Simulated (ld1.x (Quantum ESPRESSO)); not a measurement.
## What one change does to a pseudopotential (Np, TM)

neptunium, norm-conserving Troullier–Martins (Kleinman–Bylander form), made with ld1.x (Quantum ESPRESSO) 7.5 (LDA (PZ), scalar-relativistic). Core [Rn], reference 5f4 6d1 7s1.75 7p0.25. Waves: 7p (bound): rc 4.20 bohr; 6d (bound): rc 3.00 bohr; 5f (bound): rc 1.25 bohr; 7s (bound): rc 2.45 bohr. Local part: the s channel. Core correction: none.

All-electron outer shells of the reference configuration (LDA (PZ), scalar-relativistic, ld1.x):

```tsv
shell	level (eV)	outermost node (bohr)	outermost maximum (bohr)
6s	-50.56	0.76	1.31
6p	-24.50	0.87	1.58
5f	-4.78	0.43	1.02
7s	-4.72	1.71	3.38
6d	-2.72	1.05	2.35
7p	-1.41	2.17	4.85
```

Change: wave 5f (bound): rc 1.25 bohr becomes 5f (bound): rc 1.74 bohr.

Cutoffs: the cutoffs (Ry, on a coarse ladder) from which the occupation-weighted sum of valence levels, in a spherical-Bessel basis at the reference potential, stays within 10 and 1 mRy of its value at 400 Ry; they do not see the model core or the augmentation charge, which bear on the density cutoff. Errors are all-electron minus pseudo energies relative to the spin-unpolarised reference configuration.

Problem. Predict the effect on cutoff, ghosts and configuration errors.

Solution. The potential gets softer (140 Ry and 160 Ry → 100 Ry and 110 Ry); of the 9 tests that both files solve, the error grows in 1 and shrinks in 0 by more than 15 % and 0.3 meV (median size 34.4 → 37.2 meV); neither file shows a bound ghost. A larger radius leaves more room for a smooth pseudo-wave, so fewer plane waves are needed.

| quantity | base | changed |
| --- | --- | --- |
| cutoff, loose | 140 Ry | 100 Ry |
| cutoff, tight | 160 Ry | 110 Ry |
| loose cutoff by channel (10 mRy a level) | p 6 Ry, d 8 Ry, f 110 Ry, s 12 Ry | p 6 Ry, d 8 Ry, f 80 Ry, s 12 Ry |
| bound ghosts | none | none |
| error for 5f4 6d1 7s2 7p0, meV [ΔE -0.82 eV] | +1.0 | +1.0 |
| error for 5f4 6d1 7s1 7p0, meV [ΔE 6.23 eV] | +14 | +14 |
| error for 5f4 6d1 7s0 7p0, meV [ΔE 18.78 eV] | +97 | +100 |
| error for 5f4 6d1 7s0 7p2, meV [ΔE 6.18 eV] | +9.7 | +12 |
| error for 5f4 6d0 7s2 7p1, meV [ΔE 0.82 eV] | +32 | +34 |
| error for 5f4 6d1 7s0 7p1, meV [ΔE 10.47 eV] | +34 | +37 |
| error for 5f3 6d2 7s1 7p0, meV [ΔE 9.93 eV] | +274 | +309 |
| error for 5f4 6d1 7s1.75 7p0.25 (spin-polarised), meV [ΔE -2.39 eV] | +5981 | +5974 |
| error for 5f4 6d1 7s2 7p0 (spin-polarised), meV [ΔE -3.08 eV] | +5911 | +5905 |
| s: phases at 4.53 bohr within 0.05 rad from the reference energy up to (Ry; the scan ends near 5) | 0.0 | 0.0 |
| p: phases at 4.53 bohr within 0.05 rad from the reference energy up to (Ry; the scan ends near 5) | 1.2 | 1.2 |
| d: phases at 4.53 bohr within 0.05 rad from the reference energy up to (Ry; the scan ends near 5) | 0.7 | 0.7 |
| f: phases at 4.53 bohr within 0.05 rad from the reference energy up to (Ry; the scan ends near 5) | n/a | n/a |

Time and hardware: of two timed runs behind this, the shorter took 2.4 s of wall time and the longer 3.3 s, on one thread (processor not recorded).
